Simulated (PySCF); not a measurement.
Th²⁺ (thorium, charge +2) across methods

[Rn] 6d1 7s1, high-spin 3D determinant (an excited configuration). Computed with PySCF 2.14 in cc-pVDZ-X2C, with scalar relativity by spin-free X2C-1e.

```csv
method,E (hartree),mean ε 6p β (eV),mean ε 6d α (eV),mean ε 7s α (eV),Σ⟨r²⟩ (bohr²),⟨S²⟩
PBE,-26451.72,-37.659,-16.798,-16.080,72.20,2.001
LDA,-26436.31,-37.890,-16.653,-16.297,72.05,2.001
UHF,-26444.23709,-43.319,-19.882,-17.860,73.28,2.007
r2SCAN,-26451.26,-38.301,-17.076,-16.134,72.54,2.004
```

Problem. Estimate the same row for PBE0.

Solution. E (hartree) = -26451.22; mean ε 6p β (eV) = -39.394; mean ε 6d α (eV) = -17.767; mean ε 7s α (eV) = -16.655; Σ⟨r²⟩ (bohr²) = 72.29; ⟨S²⟩ = 2.002.

Spin-orbit coupling, absent here, splits the open shell strongly.
